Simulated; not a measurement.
Question: The mean radii <r> (bohr) of the occupied orbitals of an atom or ion are listed with their occupations. Calculated with a radial shooting solver on a logarithmic mesh with Libxc functionals: non-relativistic Kohn-Sham, LDA (Slater exchange, Perdew-Wang correlation), spin-polarised, spherical densities, point nucleus.

orbital  occ.      <r>
1s up       1  0.01361
1s down     1  0.01361
2s up       1  0.05657
2s down     1  0.05657
2p up       3  0.04759
2p down     3  0.04759
3s up       1   0.1389
3s down     1   0.1389
3p up       3   0.1311
3p down     3   0.1311
3d up       5   0.1127
3d down     5   0.1127
4s up       1   0.2871
4s down     1   0.2871
4p up       3   0.2839
4p down     3   0.2839
4d up       5   0.2750
4d down     5   0.2750
4f up       7   0.2534
4f down     7   0.2534
5s up       1   0.5621
5s down     1   0.5621
5p up       3   0.5756
5p down     3   0.5755
5d up       5   0.6082
5d down     5   0.6082
5f up       7   0.6986
5f down     7   0.6986
6s up       1    1.190
6s down     1    1.190
6p up       3    1.299
6p down     3    1.298
6d up       5    1.788
6d down     5    1.772
7s up       1    3.597

Name the element and its charge. Open shells, if any, are filled with parallel spins first.

Answer: Z = 111, roentgenium, charge 0: Rg in [Rn] 5f14 6d10 7s1. The 1s radius gives Z: for a bare nucleus <r> = 1.5/Z, 0.01351 bohr for Z = 111, and screening makes it slightly larger (0.01361 here). The occupations add up to 111, and the charge is Z minus that.

Time and hardware: the calculation behind this took 5.6 s of wall time on one thread (processor not recorded).
